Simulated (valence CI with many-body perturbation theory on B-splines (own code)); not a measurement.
**E1 line list for Rf21+**

Calculated by valence CI with perturbative core correlation (CI+MBPT): five valence electrons over a frozen Dirac-Fock core [Xe] 4f14 5d10, a basis of 7 s, 7 p, 7 d, 7 f, 4 g, 2 h functions for each j, with the one-electron correlation potential Σ1 (screened to all orders), the two-electron term Σ2, the three-electron term Σ3, Breit, model QED; selected single and double excitations, second order for the rest, scaled by the run's own slope (own B-spline code, finite nucleus).

No measured spectrum was set against this ion. As an estimate, terms of the open shell hold to a few per cent of their energy, and close levels can change places. Among the levels kept, up to 1100 cm⁻¹ of a level comes from second order outside the variational space, and about a tenth of that is noise between levels of different J, which matters for small intervals. The start configuration was taken from a lighter ion of the sequence.

Lines 151 to 200 of 543 in falling wavelength, among levels below 34.343 eV, chosen from the strongest by gf and those to the six lowest levels. Wavelengths and rates use the calculated energies, so an error of 2000 cm⁻¹ moves a line at 67.58 nm by 1.4 % and its rate by three times that or more. Electric multipoles are in the length gauge, E1 and E2 with the static RPA response of the core. Weak lines are less certain than strong ones. Lines between different terms over intervals too small for the method are left out, as are lines whose strength nearly cancels. Where a level lies close to another of its J and parity, the split of strength between their lines is uncertain. The highest levels of a list are the least certain.

Levels are named by their leading jj configuration (3d3/2^4 stands for four electrons in 3d with j = 3/2), which in mixed levels can hold well under half, so a name can repeat and another be missing. Letters in brackets count levels of one name in rising energy.

| λ vac (nm) | Upper | Lower | A (s⁻¹) | S (a.u.) |
| --- | --- | --- | --- | --- |
| 67.58 | (5f5/2^2 5f7/2^2 6s) J=5/2 [b] | (5f5/2^2 5f7/2 6s^2) J=3/2 [b] | 9.46e+05 | 8.65e-04 |
| 67.57 | (5f5/2^3 5f7/2 6s) J=11/2 [c] | (5f5/2^2 5f7/2 6s^2) J=9/2 [a] | 6.33e+05 | 1.16e-03 |
| 67.53 | (5f5/2^2 5f7/2^2 6s) J=17/2 [a] | (5f5/2^2 5f7/2 6s^2) J=15/2 | 3.05e+05 | 8.35e-04 |
| 67.38 | (5f5/2 5f7/2^3 6s) J=9/2 [c] | (5f5/2 5f7/2^2 6s^2) J=7/2 [c] | 4.55e+05 | 6.86e-04 |
| 67.26 | (5f5/2^2 5f7/2^2 6s) J=9/2 [l] | (5f7/2^3 6s^2) J=9/2 | 7.01e+05 | 1.05e-03 |
| 67.10 | (5f5/2^2 5f7/2^2 6s) J=9/2 [e] | (5f5/2 5f7/2^2 6s^2) J=7/2 [a] | 1.61e+06 | 2.39e-03 |
| 67.04 | (5f5/2^2 5f7/2^2 6s) J=11/2 [c] | (5f5/2^2 5f7/2 6s^2) J=11/2 [b] | 3.32e+05 | 5.93e-04 |
| 67.02 | (5f5/2^2 5f7/2^2 6s) J=13/2 [f] | (5f5/2 5f7/2^2 6s^2) J=11/2 [a] | 8.88e+05 | 1.85e-03 |
| 67.02 | (5f5/2^2 5f7/2^2 6s) J=9/2 [i] | (5f5/2 5f7/2^2 6s^2) J=11/2 [b] | 8.89e+05 | 1.32e-03 |
| 66.87 | (5f5/2^3 5f7/2 6s) J=9/2 [e] | (5f5/2^2 5f7/2 6s^2) J=7/2 [b] | 5.60e+05 | 8.27e-04 |
| 66.77 | (5f5/2^2 5f7/2^2 6s) J=11/2 [i] | (5f5/2 5f7/2^2 6s^2) J=11/2 [b] | 5.89e+05 | 1.04e-03 |
| 66.72 | (5f5/2 5f7/2^3 6s) J=15/2 [c] | (5f7/2^3 6s^2) J=15/2 | 4.46e+05 | 1.05e-03 |
| 66.64 | (5f5/2^2 5f7/2^2 6s) J=11/2 [h] | (5f5/2 5f7/2^2 6s^2) J=9/2 [b] | 1.42e+06 | 2.48e-03 |
| 66.61 | (5f5/2^2 5f7/2^2 6s) J=7/2 [j] | (5f5/2 5f7/2^2 6s^2) J=5/2 [b] | 6.27e+05 | 7.32e-04 |
| 66.29 | (5f5/2^2 5f7/2^2 6s) J=5/2 [a] | (5f5/2^2 5f7/2 6s^2) J=7/2 [b] | 6.23e+05 | 5.37e-04 |
| 66.27 | (5f5/2 5f7/2^3 6s) J=13/2 [b] | (5f5/2 5f7/2^2 6s^2) J=13/2 [b] | 5.90e+05 | 1.19e-03 |
| 66.25 | (5f5/2^3 5f7/2 6s) J=7/2 [e] | (5f5/2^2 5f7/2 6s^2) J=7/2 [b] | 1.83e+06 | 2.10e-03 |
| 65.99 | (5f5/2^3 5f7/2 6s) J=9/2 [c] | (5f5/2^2 5f7/2 6s^2) J=9/2 [a] | 1.24e+05 | 1.76e-04 |
| 65.98 | (5f5/2^2 5f7/2^2 6s) J=9/2 [i] | (5f5/2 5f7/2^2 6s^2) J=9/2 [b] | 1.26e+06 | 1.78e-03 |
| 65.75 | (5f5/2^2 5f7/2^2 6s) J=11/2 [i] | (5f5/2 5f7/2^2 6s^2) J=9/2 [b] | 4.50e+05 | 7.58e-04 |
| 65.72 | (5f5/2^3 5f7/2 6s) J=3/2 [a] | (5f5/2^3 6s^2) J=3/2 | 5.26e+05 | 2.95e-04 |
| 65.70 | (5f5/2 5f7/2^3 6s) J=7/2 [d] | (5f5/2 5f7/2^2 6s^2) J=7/2 [c] | 4.61e+05 | 5.16e-04 |
| 65.68 | (5f5/2^2 5f7/2^2 6s) J=9/2 [a] | (5f5/2^2 5f7/2 6s^2) J=7/2 [b] | 1.16e+06 | 1.62e-03 |
| 65.63 | (5f5/2^2 5f7/2^2 6s) J=9/2 [j] | (5f5/2 5f7/2^2 6s^2) J=11/2 [b] | 3.94e+05 | 5.49e-04 |
| 65.61 | (5f5/2^2 5f7/2^2 6s) J=5/2 [l] | (5f5/2 5f7/2^2 6s^2) J=5/2 [b] | 1.09e+06 | 9.08e-04 |
| 65.17 | (5f5/2 5f7/2^3 6s) J=3/2 [a] | (5f5/2 5f7/2^2 6s^2) J=3/2 [b] | 1.23e+06 | 6.75e-04 |
| 65.15 | (5f5/2^2 5f7/2^2 6s) J=15/2 [f] | (5f5/2 5f7/2^2 6s^2) J=17/2 | 2.86e+06 | 6.24e-03 |
| 64.92 | (5f5/2^2 5f7/2^2 6s) J=9/2 [j] | (5f5/2 5f7/2^2 6s^2) J=7/2 [b] | 4.32e+05 | 5.83e-04 |
| 64.75 | (5f5/2 5f7/2^3 6s) J=9/2 [c] | (5f7/2^3 6s^2) J=9/2 | 2.45e+06 | 3.28e-03 |
| 64.69 | (5f5/2^2 5f7/2^2 6s) J=9/2 [g] | (5f5/2 5f7/2^2 6s^2) J=7/2 [a] | 8.65e+05 | 1.16e-03 |
| 64.64 | (5f5/2^2 5f7/2^2 6s) J=9/2 [j] | (5f5/2 5f7/2^2 6s^2) J=9/2 [b] | 1.67e+06 | 2.22e-03 |
| 64.63 | (5f5/2 5f7/2^3 6s) J=13/2 [b] | (5f5/2 5f7/2^2 6s^2) J=11/2 [b] | 1.62e+06 | 3.01e-03 |
| 64.60 | (5f5/2^2 5f7/2^2 6s) J=7/2 [a] | (5f5/2^2 5f7/2 6s^2) J=7/2 [b] | 1.79e+06 | 1.90e-03 |
| 64.57 | (5f5/2^2 5f7/2^2 6s) J=9/2 [c] | (5f5/2^2 5f7/2 6s^2) J=9/2 [b] | 3.78e+05 | 5.03e-04 |
| 64.56 | (5f5/2^2 5f7/2^2 6s) J=13/2 [a] | (5f5/2^2 5f7/2 6s^2) J=13/2 | 1.14e+05 | 2.12e-04 |
| 64.55 | (5f5/2^3 5f7/2 6s) J=5/2 [a] | (5f5/2^3 6s^2) J=3/2 | 6.07e+05 | 4.84e-04 |
| 64.50 | (5f5/2^2 5f7/2^2 6s) J=13/2 [g] | (5f5/2 5f7/2^2 6s^2) J=11/2 [a] | 2.55e+05 | 4.72e-04 |
| 64.41 | (5f5/2^2 5f7/2^2 6s) J=3/2 [f] | (5f5/2 5f7/2^2 6s^2) J=5/2 [b] | 1.46e+06 | 7.72e-04 |
| 64.41 | (5f5/2^2 5f7/2^2 6s) J=13/2 [j] | (5f7/2^3 6s^2) J=15/2 | 5.94e+05 | 1.10e-03 |
| 64.40 | (5f5/2^2 5f7/2^2 6s) J=11/2 [g] | (5f5/2 5f7/2^2 6s^2) J=11/2 [a] | 7.02e+05 | 1.11e-03 |
| 64.38 | (5f5/2^2 5f7/2^2 6s) J=7/2 [i] | (5f5/2 5f7/2^2 6s^2) J=9/2 [b] | 4.27e+05 | 4.50e-04 |
| 64.37 | (5f5/2^2 5f7/2^2 6s) J=7/2 [e] | (5f5/2 5f7/2^2 6s^2) J=7/2 [a] | 4.17e+05 | 4.40e-04 |
| 64.35 | (5f5/2^3 5f7/2 6s) J=7/2 [c] | (5f5/2^3 6s^2) J=5/2 | 9.08e+04 | 9.56e-05 |
| 64.09 | (5f5/2 5f7/2^3 6s) J=11/2 [a] | (5f5/2 5f7/2^2 6s^2) J=13/2 [b] | 3.36e+05 | 5.24e-04 |
| 63.87 | (5f5/2^2 5f7/2^2 6s) J=15/2 [a] | (5f5/2^2 5f7/2 6s^2) J=13/2 | 9.33e+04 | 1.92e-04 |
| 63.65 | (5f5/2 5f7/2^3 6s) J=9/2 [a] | (5f5/2 5f7/2^2 6s^2) J=11/2 [b] | 6.62e+05 | 8.42e-04 |
| 63.62 | (5f5/2 5f7/2^3 6s) J=7/2 [a] | (5f5/2 5f7/2^2 6s^2) J=7/2 [b] | 9.24e+05 | 9.39e-04 |
| 63.61 | (5f5/2^2 5f7/2^2 6s) J=9/2 [d] | (5f5/2^2 5f7/2 6s^2) J=9/2 [b] | 7.48e+05 | 9.51e-04 |
| 63.59 | (5f5/2 5f7/2^3 6s) J=13/2 [c] | (5f7/2^3 6s^2) J=15/2 | 3.61e+05 | 6.41e-04 |
| 63.56 | (5f5/2^2 5f7/2^2 6s) J=11/2 [f] | (5f5/2 5f7/2^2 6s^2) J=9/2 [a] | 3.92e+05 | 5.96e-04 |

Cost: the run behind this took 29 min (wall time) on one thread of Intel Xeon at 2.3 GHz. The host was shared with other jobs, which can slow a run.
